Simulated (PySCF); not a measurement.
SiCl2Br2, SMILES Cl[Si](Cl)(Br)Br. Heavy atoms are numbered as in [Cl:1][Si:2]([Cl:3])([Br:4])[Br:5].

Geometry: PBE0-D3(BJ)/def2-SVP.

All values below come from PySCF with PBE/def2-TZVP.

Atomic charges (e), one atom of each kind:

```json
[
 {"atom": "Cl1", "meta-Löwdin": "-0.23", "IAO": "-0.26"},
 {"atom": "Si2", "meta-Löwdin": "0.83", "IAO": "0.89"},
 {"atom": "Br4", "meta-Löwdin": "-0.19", "IAO": "-0.19"}
]
```

Q: Give the Mayer and Wiberg (Löwdin basis) orders of the bonds. (The exact figures need the calculation; the answer reports its results.)

A: 
```json
[
 {"bond": "Cl1–Si2", "Mayer": "1.24", "Wiberg": "1.89"},
 {"bond": "Si2–Cl3", "Mayer": "1.24", "Wiberg": "1.89"},
 {"bond": "Si2–Br4", "Mayer": "1.24", "Wiberg": "1.84"},
 {"bond": "Si2–Br5", "Mayer": "1.24", "Wiberg": "1.84"}
]
```
